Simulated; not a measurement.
Values are calculated unless marked as measured or tabulated.
Effect of the nuclear size on neutral tennessine, [Rn] 5f14 6d10 7s2 7p5. Level of theory: Dirac Kohn-Sham, BLYP, spin-unpolarised, spherical densities, finite nucleus; open shells fill j = l - 1/2 first; Fermi nuclear charge, rms radius 6.13 fm (a radial shooting solver on a logarithmic mesh with Libxc functionals). The rms radius is varied about that value; shifts are against it.

rms radius (fm)  total energy shift (eV)  density at nucleus (e/bohr^3)  1s1/2 shift (meV)  2s1/2 shift (meV)  6s1/2 shift (meV)  6p1/2 shift (meV)  7s1/2 shift (meV)  7p1/2 shift (meV)  7p3/2 shift (meV)
5.185                              -1320                      6.617e+07            -455000            -104000               -587               -106              -95.5              -10.5               4.14
5.9266                              -282                      5.751e+07             -97400             -22100               -125              -22.8              -20.4              -2.25              0.889
6.1289                                 0                      5.553e+07              0.000              0.000              0.000              0.000              0.000              0.000              0.000
6.5457                               580                      5.182e+07             200000              45400                257               47.0               41.8               4.64              -1.83
7.5876                              2020                      4.437e+07             699000             158000                895                165                145               16.3              -6.41

Slopes of the eigenvalues against <r^2> in GHz/fm^2, as finite differences over the two radii next to the reference (eigenvalue slopes, not the field-shift constants of lines): 1s1/2 9320000, 2s1/2 2120000, 6s1/2 12000, 6p1/2 2180, 7s1/2 1950, 7p1/2 216, 7p3/2 -85.2.

Time and hardware: 5 timed runs behind this took 0.17 to 0.18 s of wall time each (median 0.17 s), on one thread (processor not recorded).
